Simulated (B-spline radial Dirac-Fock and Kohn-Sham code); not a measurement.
Elastic and transport cross sections of darmstadtium for electrons

Level of theory: relativistic (Dirac) partial waves in the static field of the Dirac-Fock atom with Furness-McCarthy exchange, without polarisation or absorption potentials; a radial atomic solver. Below a few hundred eV the neglected polarisation potential matters, most of all at small angles. σ_tr1 and σ_tr2 weight the cross section with 1 − P₁ and 1 − P₂ of cos θ; "backward" is the share scattered beyond 90°.

| energy (eV) | σ (a₀²) | σ_tr1 (a₀²) | σ_tr2 (a₀²) | σ/σ_tr1 | backward (%) |
| --- | --- | --- | --- | --- | --- |
| 50 | 43.2 | 14.1 | 22.1 | 3.07 | 12 |
| 51.1 | 43.3 | 13.6 | 21.7 | 3.17 | 11 |
| 86.7 | 42.6 | 8.13 | 12.0 | 5.24 | 6.4 |
| 87.7 | 42.5 | 8.20 | 11.8 | 5.18 | 6.6 |
| 100 | 40.7 | 9.67 | 10.4 | 4.21 | 9.6 |
| 104 | 39.7 | 10.3 | 10.2 | 3.86 | 11 |
| 106 | 39.2 | 10.6 | 10.1 | 3.70 | 12 |
| 200 | 15.6 | 7.27 | 5.67 | 2.14 | 25 |
| 210 | 15.0 | 6.65 | 5.28 | 2.26 | 24 |
| 224 | 14.5 | 5.95 | 4.87 | 2.44 | 22 |
| 300 | 13.6 | 4.17 | 4.36 | 3.26 | 13 |
| 334 | 13.5 | 3.91 | 4.51 | 3.45 | 11 |
| 361 | ? | ? | ? | ? | ? |
| 376 | 13.4 | 3.75 | 4.71 | 3.57 | 9.5 |
| 500 | 13.0 | 3.59 | 4.90 | 3.62 | 9.9 |
| 562 | 12.7 | 3.52 | 4.77 | 3.62 | 11 |

**Question.** Fill in the row for 361 eV.

**Answer.** σ = 13.4 a₀², σ_tr1 = 3.79 a₀², σ_tr2 = 4.65 a₀², σ/σ_tr1 = 3.54, backward 9.8 %. The ratio σ/σ_tr1 is roughly the number of elastic collisions that randomise the direction.

Values without a named source are computed, but for edge energies of neutral atoms, which are taken from tables.
